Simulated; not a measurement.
Compare A (`BCBF`) with its isomer B (`BB(C)F`).

Program: an electronic-structure code. Geometries: PBE0-D4/def2-TZVP. ΔE: electronic, gas phase. CCSD(T)/CBS adds triple-zeta CCSD(T) − MP2 to the extrapolated MP2 energy (def2 sets, frozen cores). Functionals use def2-TZVPP. B3LYP here is the variant with VWN-RPA as its local correlation; programs differ in this. Each species was taken in one conformer, which may not be the lowest.

A:

Z-matrix (Å, degrees):
```
C
B 1 1.558
B 1 1.549 2 109.3
H 1 1.091 2 112.0 3 128.2
H 1 1.102 2 102.7 3 -112.0
F 2 1.325 1 119.9 3 -111.3
H 2 1.199 1 123.3 3 68.3
H 3 1.198 1 120.0 2 -64.3
H 3 1.196 1 121.3 2 114.2
```

B:

Z-matrix (Å, degrees):
```
C
B 1 1.566
H 1 1.091 2 114.9
H 1 1.097 2 108.4 3 -120.7
H 1 1.095 2 110.2 3 123.3
F 2 1.340 1 116.6 3 -172.8
B 2 1.680 1 123.7 3 7.8
H 7 1.199 2 121.8 1 -89.4
H 7 1.199 2 122.1 1 87.0
```

Problem. Which is lower in electronic energy at CCSD(T)/CBS, and by how much? (Best estimate.)

Solution. The program gave: A, by 41.6 kJ/mol.

Problem. Give E(B) − E(A) in kJ/mol with B3LYP-D4, HF/def2-TZVPP, LDA (SPW92), B3LYP, MP2/def2-TZVPP, CCSD(T)/def2-SVP, BLYP-D4. (An estimate is asked.)

Solution. Computed: B3LYP-D4 38.1, HF/def2-TZVPP 37.8, LDA (SPW92) 43.1, B3LYP 37.5, MP2/def2-TZVPP 47.8, CCSD(T)/def2-SVP 45.1, BLYP-D4 37.1. None reverses the order clearly.

Problem. Does the order hold for the free energy at 298.15 K (harmonic terms from PBE0-D4)? (Estimate.)

Solution. The calculation gave: Yes: G(B) − G(A) = +38.8 kJ/mol, for one conformer each. Modes under 60 cm⁻¹, often nearly free rotors, make the harmonic entropy too high.

Largest T1 diagnostic: 0.013.

At CCSD(T), def2-SVP lies +3.5 kJ/mol from the extrapolated value and def2-TZVPP +0.2 kJ/mol. Leaving LDA and LC-ωPBE aside and taking each functional with its dispersion term where it has one, the values, not all of them listed here, spread over 7.6 kJ/mol, from B97M-V to ωB97M-V. LDA lies +5.5 kJ/mol from PBE without D4.

Wall-clock times of runs on species here (9 atoms): BLYP-D4/def2-TZVPP single point (2 runs), 1.6 to 1.9 s each; PBE0-D4/def2-TZVPP single point (2 runs), 2 to 2.4 s each; B3LYP-D4/def2-TZVPP single point (2 runs), 2.8 to 3.1 s each; B97M-V/def2-TZVPP single point (2 runs), 5.5 to 8 s each; PBE0-D4/def2-TZVP relaxation (2 runs), 19 to 20 s each; PBE0-D4/def2-TZVP vibrational analysis (2 runs), 75 to 83 s each. They ran on 2 threads of AMD EPYC 7B13 or Arm Neoverse V2. The hosts were shared, and the program was a development build.
